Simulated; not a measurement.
`C#C/C=C\[SiH3]` + `[OH][GeH]` → `[SiH3][O][GeH]` + `C#CC=C`  (ligand exchange at the Si–C bond)

Calculated with an electronic-structure code (gas phase, PBE0-D4/def2-TZVP geometries, no zero-point term in ΔE). CCSD(T)/CBS is the MP2 limit (def2-TZVPP, def2-QZVPP) plus CCSD(T) − MP2 in def2-TZVPP, frozen cores. For Ge outer-core shells are correlated without core-valence functions, which leaves a few kJ/mol of doubt a bond. Scalar relativity is left out up to krypton.

| species | SCS-MP2/def2-TZVPP energy (Eh) |
| --- | --- |
| `C#C/C=C\[SiH3]` | -444.62473 |
| `[OH][GeH]` | -2151.88756 |
| `[SiH3][O][GeH]` | -2442.16313 |
| `C#CC=C` | -154.38645 |

Problem. Work out ΔE.

Solution. ΔE = (-2442.16313) + (-154.38645) − (-444.62473) − (-2151.88756) = -0.03729 Eh = -1.01 eV. CCSD(T)/CBS gives -0.97 eV.

Largest T1 diagnostic among the species: 0.016.

The D4 term adds +0.04 eV with B3LYP and +0.02 eV with PBE0; it sums over pairs of atoms, weighted by their polarisabilities, and B3LYP, whose exchange is more repulsive, gets the larger term. From PBE to PBE0 (25 % exact exchange), in def2-TZVPP and without D4, ΔE moves by −0.07 eV.

B3LYP here is the variant with VWN-RPA as its local correlation; programs differ in this.

Wall-clock times of runs on species here (4 to 11 atoms): PBE0-D4/def2-TZVPP single point (4 runs), 0.9 to 2.9 s each; PBE0-D4/def2-TZVP vibrational analysis (3 runs), 14 to 73 s each. They ran on 2 to 4 threads of various AMD EPYC and Arm Neoverse processors (where recorded). Some hosts were shared, so the times are rough. The program was a development build.
